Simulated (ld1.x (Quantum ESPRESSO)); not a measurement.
**Pseudopotential generation for Cu: TM, revPBE, scalar-relativistic.**

Input for ld1.x (Quantum ESPRESSO) 7.5:

```
&input
   title='Cu', zed=29., rel=1, dft='REVPBE', iswitch=3,
   config='[Ar] 3d10 4s1 4p0',
   nld=3, rlderiv=2.00, eminld=-7.0, emaxld=5.0, deld=0.02
 /
 &inputp
   pseudotype=2, tm=.true., lloc=0,
   nlcc=.false.,
   file_pseudopw='Cu.UPF', file_wfcaegen='ae.wfc', file_wfcncgen='nc.wfc', file_beta='beta', file_chi='chi'
 /
3
3P  2  1   6.00   0.00  1.00  1.00  0.0
3D  3  2  10.00   0.00  1.15  1.15  0.0
4S  1  0   1.00   0.00  1.85  1.85  0.0
 &test
   configts(1)='3p6 3d10 4s1 4p0'
 /
```

Command:

```bash
ld1.x < Cu.in > Cu.out
```

Resulting log (shortened: banner, matrices, multipoles, cross overlaps and the repeated all-electron block are left out):

```
Program LD1 v.7.5
     --------------------------- All-electron run ----------------------------

     Cu
     scalar relativistic calculation

     atomic number is 29.00
     dft =REVPBE   lsd =0 sic =0 latt =0  beta=0.20 tr2=1.0E-14
     Exchange-correlation= REVPBE
                           (   1   4   4   4   0   0   0)
     mesh =1199 r(mesh) = 100.25372 a.u. xmin = -7.00 dx = 0.01250
     1 Ry =  13.60569312 eV, c = 137.03599908

     n l     nl                  e(Ry)          e(Ha)          e(eV)
     1 0     1S 1( 2.00)      -650.5975      -325.2988     -8851.8306
     2 0     2S 1( 2.00)       -78.0964       -39.0482     -1062.5558
     2 1     2P 1( 6.00)       -67.3874       -33.6937      -916.8520
     3 0     3S 1( 2.00)        -8.4318        -4.2159      -114.7201
     3 1     3P 1( 6.00)        -5.2997        -2.6498       -72.1059
     3 2     3D 1(10.00)        -0.3643        -0.1822        -4.9568
     4 0     4S 1( 1.00)        -0.3313        -0.1656        -4.5075
     4 1     4P 1( 0.00)        -0.0502        -0.0251        -0.6824

     final scf error:  7.7E-15 reached in  38 iterations

     Etot =   -3310.002596 Ry,   -1655.001298 Ha,  -45034.879561 eV

     Ekin =    3359.250309 Ry,    1679.625155 Ha,   45704.928832 eV
     Encl =   -7969.700117 Ry,   -3984.850058 Ha, -108433.294068 eV
     Eh   =    1435.829902 Ry,     717.914951 Ha,   19535.461027 eV
     Exc  =    -135.382691 Ry,     -67.691346 Ha,   -1841.975352 eV

     normalization and overlap integrals

     s(1S/1S) =  1.000000  <r> =   0.0521  <r2> =    0.0037  r(max) =   0.0341
     s(2S/2S) =  1.000000  <r> =   0.2351  <r2> =    0.0652  r(max) =   0.1960
     s(2P/2P) =  1.000000  <r> =   0.2064  <r2> =    0.0523  r(max) =   0.1585
     s(3S/3S) =  1.000000  <r> =   0.7118  <r2> =    0.5861  r(max) =   0.6112
     s(3P/3P) =  1.000000  <r> =   0.7494  <r2> =    0.6649  r(max) =   0.6189
     s(3D/3D) =  1.000000  <r> =   1.0467  <r2> =    1.5737  r(max) =   0.6036
     s(4S/4S) =  1.000000  <r> =   2.9526  <r2> =   10.3595  r(max) =   2.2710
     s(4P/4P) =  1.000000  <r> =   5.4268  <r2> =   36.7333  r(max) =   3.7442

     ------------------------ End of All-electron run ------------------------

     --------------------- Generating NC pseudopotential ---------------------

      Generating local pot.: lloc=0, matching radius rcloc =   1.8500

      Wfc   3P  rcut= 1.008  Using Troullier-Martins method

      Wfc   3D  rcut= 1.142  Using Troullier-Martins method

     ------------------- End of pseudopotential generation -------------------

     Computing logarithmic derivative in   1.99167
     Message from routine run_pseudo:
     Warning: convergence not achieved
     Computing logarithmic derivative in   1.99167
     Computing the partial wave expansion
       no projector for channel:   0
     R is outside the sphere for l=    1 j= 0.00
     R is outside the sphere for l=    2 j= 0.00

     ---------------------- Testing the pseudopotential ----------------------

     Cu
     scalar relativistic calculation

     atomic number is 29.00   valence charge is 17.00
     dft =REVPBE   lsd =0 sic =0 latt =0  beta=0.20 tr2=1.0E-14
     mesh =1199 r(mesh) = 100.25372 xmin = -7.00 dx = 0.01250

     n l     nl             e AE (Ry)        e PS (Ry)    De AE-PS (Ry)
     2 1     3P   1( 6.00)       -5.29968       -5.29973        0.00005
     3 2     3D   1(10.00)       -0.36432       -0.36432        0.00001
     1 0     4S   1( 1.00)       -0.33129       -0.33130        0.00000
     3 1     4P   1( 0.00)       -0.05016       -0.03217       -0.01799  !

     eps = 4.0E-11  iter =201

     Etot =   -3310.002596 Ry,   -1655.001298 Ha,  -45034.879561 eV
     Etotps =  -296.702668 Ry,    -148.351334 Ha,   -4036.845456 eV

     Ekin =     215.317920 Ry,     107.658960 Ha,    2929.549546 eV
     Encl =    -463.783514 Ry,    -231.891757 Ha,   -6310.096162 eV
     Ehrt =     270.393613 Ry,     135.196806 Ha,    3678.892516 eV
     Ecxc =     -31.652117 Ry,     -15.826058 Ha,    -430.648986 eV
     Epseu=    -286.978571 Ry,    -143.489286 Ha,   -3904.542370 eV

     ---------------------- End of pseudopotential test ----------------------
```

Generation and configuration tests took about 3 s on one core of a shared server CPU.
